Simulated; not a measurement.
Relaxation of AlBrH4O2Si (9 atoms, charge 0, multiplicity 1), to a largest force component of 0.015 eV/Å in at most 40 steps.

Computed with RKS PBE/def2-SVP.

```xyz
9
Properties=species:S:1:pos:R:3
O 0.471 1.744 -0.204
Si 0.653 0.183 -0.786
Br 2.344 -0.840 0.312
O 0.987 0.157 -2.400
Al -0.493 0.734 -3.318
H -0.369 2.134 -0.714
H -0.616 -0.557 -0.496
H -1.618 -0.323 -3.730
H -0.780 2.334 -3.580
```

Q: Where does it end, and by what steps?

A: The run ended unconverged. After 39 steps the energy has fallen by 0.896 eV; H6 moved furthest, 1.51 Å.

```
step  energy less start (eV)  largest force component (eV/Å)  accepted
   0                  0.0000                           2.301       yes
   2                 -0.4610                           0.684       yes
   4                 -0.6445                           0.443       yes
   6                 -0.7596                           0.273       yes
   8                 -0.7996                           0.122       yes
  10                 -0.8155                           0.022       yes
  12                 -0.8029                           0.375        no
  14                 -0.8279                           0.107       yes
  16                 -0.8332                           0.088       yes
  18                 -0.8542                           0.196       yes
  20                 -0.8663                           0.142       yes
  22                 -0.8845                           0.152       yes
  24                 -0.8879                           0.098       yes
  26                 -0.8925                           0.153       yes
  28                 -0.8933                           0.025       yes
  30                 -0.8941                           0.046       yes
  32                 -0.8944                           0.045       yes
  34                 -0.8949                           0.044       yes
  36                 -0.8957                           0.039       yes
  38                 -0.8961                           0.037       yes
  39                 -0.8960                           0.040        no
```

```xyz
9
Properties=species:S:1:pos:R:3
O 0.243 1.622 0.485
Si 0.295 0.292 -0.511
Br 2.418 -0.439 -0.730
O -0.259 0.611 -2.029
Al -0.672 0.609 -3.703
H 0.789 2.384 0.221
H -0.514 -0.752 0.174
H -1.025 -0.786 -4.391
H -0.697 2.026 -4.432
```

Time of the run: 83 s on 2 threads of Arm Neoverse V2, with other jobs on the host, peak memory 0.16 GiB.
